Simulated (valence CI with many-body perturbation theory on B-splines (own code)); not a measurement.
Bh57+: calculated level list

Method: relativistic CI+MBPT: four valence electrons over a frozen Dirac-Fock core [Kr] 4d10, radial functions for each j: 8 s, 8 p, 9 d, 9 f, 6 g, 3 h, 2 i, with the one-electron correlation potential Σ1, the two-electron term Σ2, the three-electron term Σ3, Breit, model QED; selected CI, second order for the rest (own B-spline code, finite nucleus).

No measured spectrum was set against this ion. As an estimate, large intervals hold to a few tenths of a per cent, small ones and those within an open d or f shell to about a per cent. Core correlation moves these levels by up to 15000 cm⁻¹, and in measured spectra 5 to 20 % of such shifts remained as error; rates that hang on mixing are uncertain with them. Only levels of the ground parity were solved; by the run's estimate the other parity begins above the list, which can be wrong where configurations are misplaced. The start configuration was taken from a lighter ion of the sequence.

Levels 1 to 45 of 64, with energies above the lowest level, (4f5/2^4) J=4. "Leading %" is the weight of the configuration and term that name the level; weights of strongly mixed levels are sums over their largest components and can fall short. In the jj column 3d3/2^4 stands for four electrons in 3d with j = 3/2. Lifetimes count E1, E2, E3, M1 and M2 decay at the calculated energies, and are blank where another channel may lead or the interval is too uncertain; long ones can be off by a factor of two.

| No. | Configuration | Term | J | E (eV) | Leading % | Leading jj | Lifetime |
| --- | --- | --- | --- | --- | --- | --- | --- |
| 1 | 4f4 | 3H | 4 | 0.000 | 40 | 4f5/2^4 (97 %) |  |
| 2 | 4f4 | 3F | 2 | 6.847 | 39 | 4f5/2^4 (99 %) | 24.8 s |
| 3 | 4f4 | 3P | 0 | 22.063 | 60 | 4f5/2^4 (98 %) | 105 ms |
| 4 | 4f4 | 5I | 5 | 29.571 | 65 | 4f5/2^3 4f7/2 (98 %) | 2.16 μs |
| 5 | 4f4 | 5I | 4 | 33.436 | 37 | 4f5/2^3 4f7/2 (96 %) | 2.78 μs |
| 6 | 4f4 | 5F | 1 | 35.215 | 57 | 4f5/2^3 4f7/2 (99 %) | 4.48 μs |
| 7 | 4f4 | 3K | 6 | 35.885 | 43 | 4f5/2^3 4f7/2 (95 %) | 433 μs |
| 8 | 4f4 | 3L | 7 | 36.763 | 38 | 4f5/2^3 4f7/2 (97 %) | 221 ms |
| 9 | 4f4 | 3G | 3 | 37.089 | 47 | 4f5/2^3 4f7/2 (99 %) | 6.76 μs |
| 10 | 4f4 | 3M | 8 | 37.349 | 35 | 4f5/2^3 4f7/2 (98 %) | 1.32 s |
| 11 | 4f4 | 5G | 2 | 37.586 | 38 | 4f5/2^3 4f7/2 (99 %) | 4.96 μs |
| 12 | 4f4 | 5G | 3 | 38.536 | 36 | 4f5/2^3 4f7/2 (99 %) | 2.13 μs |
| 13 | 4f4 | 3P | 2 | 40.287 | 30 | 4f5/2^3 4f7/2 (97 %) | 13.8 μs |
| 14 | 4f4 | 3I | 5 | 42.900 | 24 | 4f5/2^3 4f7/2 (97 %) | 29.2 μs |
| 15 | 4f4 | 3F | 4 | 47.061 | 29 | 4f5/2^3 4f7/2 (97 %) | 44.0 μs |
| 16 | 4f4 | 5D | 1 | 50.333 | 57 | 4f5/2^3 4f7/2 (98 %) | 3.18 μs |
| 17 | 4f4 | 3G | 4 | 53.680 | 22 | 4f5/2^3 4f7/2 (90 %) | 28.1 μs |
| 18 | 4f4 | 3H | 6 | 53.863 | 30 | 4f5/2^3 4f7/2 (96 %) | 248 μs |
| 19 | 4f4 | 3H | 5 | 57.620 | 25 | 4f5/2^3 4f7/2 (88 %) | 34.6 μs |
| 20 | 4f4 | 3F | 3 | 57.749 | 27 | 4f5/2^3 4f7/2 (91 %) | 65.0 μs |
| 21 | 4f4 | 5D | 2 | 57.889 | 31 | 4f5/2^3 4f7/2 (89 %) | 24.3 μs |
| 22 | 4f4 | 5I | 6 | 62.850 | 63 | 4f5/2^2 4f7/2^2 (97 %) | 1.19 μs |
| 23 | 4f4 | 5I | 7 | 66.442 | 46 | 4f5/2^2 4f7/2^2 (95 %) | 2.26 μs |
| 24 | 4f4 | 3M | 8 | 67.922 | 39 | 4f5/2^2 4f7/2^2 (97 %) | 2.50 μs |
| 25 | 4f4 | 3H | 4 | 68.818 | 25 | 4f5/2^2 4f7/2^2 (98 %) | 1.19 μs |
| 26 | 4f4 | 5I | 5 | 69.074 | 20 | 4f5/2^2 4f7/2^2 (96 %) | 1.57 μs |
| 27 | 4f4 | 5F | 2 | 69.954 | 60 | 4f5/2^2 4f7/2^2 (99 %) | 1.46 μs |
| 28 | 4f4 | 3G | 3 | 70.448 | 43 | 4f5/2^2 4f7/2^2 (99 %) | 1.58 μs |
| 29 | 4f4 | 3P | 1 | 71.808 | 62 | 4f5/2^2 4f7/2^2 (99 %) | 2.21 μs |
| 30 | 4f4 | 5S | 2 | 72.154 | 43 | 4f5/2^2 4f7/2^2 (96 %) | 1.77 μs |
| 31 | 4f4 | 3M | 9 | 72.309 | 73 | 4f5/2^2 4f7/2^2 (100 %) | 3.47 μs |
| 32 | 4f4 | 3L | 8 | 73.014 | 59 | 4f5/2^2 4f7/2^2 (99 %) | 7.09 μs |
| 33 | 4f4 | 3F | 4 | 73.525 | 42 | 4f5/2^2 4f7/2^2 (98 %) | 2.43 μs |
| 34 | 4f4 | 3P | 0 | 74.542 | 90 | 4f5/2^2 4f7/2^2 (99 %) | 6.05 μs |
| 35 | 4f4 | 3H | 5 | 74.813 | 36 | 4f5/2^2 4f7/2^2 (96 %) |  |
| 36 | 4f4 | 3I | 6 | 74.819 | 44 | 4f5/2^2 4f7/2^2 (98 %) | 3.96 μs |
| 37 | 4f4 | 3F | 2 | 75.015 | 38 | 4f5/2^2 4f7/2^2 (98 %) | 1.59 μs |
| 38 | 4f4 | 5G | 4 | 75.543 | 36 | 4f5/2^2 4f7/2^2 (91 %) | 1.59 μs |
| 39 | 4f4 | 3D | 3 | 76.190 | 37 | 4f5/2^2 4f7/2^2 (95 %) | 3.46 μs |
| 40 | 4f4 | 3I | 7 | 76.267 | 36 | 4f5/2^2 4f7/2^2 (98 %) |  |
| 41 | 4f4 | 1I | 6 | 77.252 | 33 | 4f5/2^2 4f7/2^2 (95 %) | 4.89 μs |
| 42 | 4f4 | 1N | 10 | 78.746 | 58 | 4f5/2^2 4f7/2^2 (98 %) | 941 μs |
| 43 | 4f4 | 3H | 4 | 80.261 | 40 | 4f5/2^2 4f7/2^2 (99 %) | 2.67 μs |
| 44 | 4f4 | 3H | 5 | 80.967 | 28 | 4f5/2^2 4f7/2^2 (92 %) |  |
| 45 | 4f4 | 3K | 6 | 81.378 | 41 | 4f5/2^2 4f7/2^2 (96 %) | 3.10 μs |

Where two levels of one J and parity lie close, their mixing, g and order are uncertain.

The ionisation energy to 4f3 4I°_9/2 of the next ion comes out as 3467.8 eV. All 64 levels together are meant to be complete up to 102.252 eV.

Timing: the calculation behind this took 3.3 min of wall time on one thread of Intel Xeon 6975P-C (Granite Rapids). The host was shared, so the time is rough.
